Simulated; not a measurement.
Species: At46+. Configuration: [Kr] 4d3. Method: scalar-relativistic Kohn-Sham, PBE, spin-unpolarised, spherical densities, point nucleus; computed with a radial shooting solver on a logarithmic mesh with Libxc functionals.

Normalised radial functions P(r) = r R(r), r in bohr:

```
   r/bohr * 3p (the largest magnitude, 2.68, reaches the edge; | marks zero)
 0.001452                             *
 0.001875                             *
 0.002403                             |*
 0.003104                             |*
 0.004009                             |*
 0.005179                             | *
  0.00669                             |  *
 0.008642                             |    *
  0.01116                             |      *
  0.01442                             |        *
  0.01863                             |           *
  0.02406                             |             *
  0.03108                             |               *
  0.03983                             |               *
  0.05145                             |           *
  0.06646                             |  *
  0.08585                    *        |
   0.1109        *                    |
   0.1433  *                          |
   0.1851    *                        |
    0.239            *                |
   0.3088                     *       |
   0.3989                           * |
   0.5111                             *
   0.6603                             *
   0.8529                             *
    1.102                             *
    1.423                             *
    1.838                             *
```

3p: eigenvalue -5694.8 eV, 1 radial node at r = 0.0713 bohr, <r> = 0.166 bohr, 90 % of the charge inside 0.248 bohr.

The run behind this needed 0.13 s of wall time on one thread (processor not recorded).
